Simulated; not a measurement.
Reactions of `O=C(C=CO)C(F)(F)F`.

Computed with an electronic-structure code on PBE0-D4/def2-TZVP structures; ΔE is electronic, products minus reactants. CCSD(T)/CBS is the MP2 limit (def2-TZVPP, def2-QZVPP) plus CCSD(T) − MP2 in def2-TZVPP, frozen cores. This one scheme is used for every species, atoms too. Double bonds are as drawn, so ΔE can hold a change between cis and trans. Functionals use def2-TZVPP. No spin–orbit coupling; open shells (•) take unrestricted orbitals. Spin–orbit coupling would lower the free atoms: a little for C, F, O. def2 core potentials past Kr. For Se, Sn outer-core shells are correlated without core-valence functions, so the limit isn't a true one: a few kJ/mol of doubt a bond, and 10 to 20 or more in all where bonds break to atoms. Scalar relativity is left out up to krypton. One conformer a species, not always the lowest.

```csv
reaction,ωB97X-V (eV),CCSD/CBS(def2) (eV),HF/CBS(def2) (eV),CCSD(T)/CBS(def2) (eV)
`O=C(/C=C/O)C(F)(F)F` + `[OH][SnH]([F])[F]` → `[F][SnH]([F])[O]C(F)(F)F` + `O=C/C=C\O`,-0.41,-0.33,-0.40,-0.36
`O=C(/C=C/O)C(F)(F)F` + `C[SeH]` → `C[Se]C(F)(F)F` + `O=C/C=C\O`,-0.11,-0.06,0.19,-0.13
`O=C(/C=C/O)C(F)(F)F` → 4 C• + 3 F• + 3 H• + 2 O•,55.21,53.60,37.25,54.92
`O=C(/C=C/O)C(F)(F)F` + CH₄ → `CC(=O)/C=C\O` + trifluoromethane,-0.44,-0.45,-0.38,-0.48
`O=C(/C=C/O)C(F)(F)F` → `O=CCC(=O)C(F)(F)F`,-0.03,-0.03,-0.08,0.00
`O=C(/C=C/O)C(F)(F)F` + H₂ → `O=C/C=C\O` + trifluoromethane,-0.82,-0.87,-0.94,-0.86
```

Largest T1 diagnostic: 0.018, for `O=C/C=C\O`.

Wall times of runs on species here (2 to 12 atoms): PBE0-D4/def2-TZVPP single point (11 runs), 0.05 to 11 s each on 2 to 4 threads, plus one NVIDIA H100 GPU for 3 of the runs; PBE0-D4/def2-TZVP vibrational analysis (10 runs), 0.15 s to 2.4 min each on 2 to 4 threads, plus one NVIDIA H100 GPU for 2 of the runs. They ran on various AMD EPYC and Arm Neoverse processors (where recorded). Some hosts and some GPUs were shared, so the times are rough. The program was a development build.
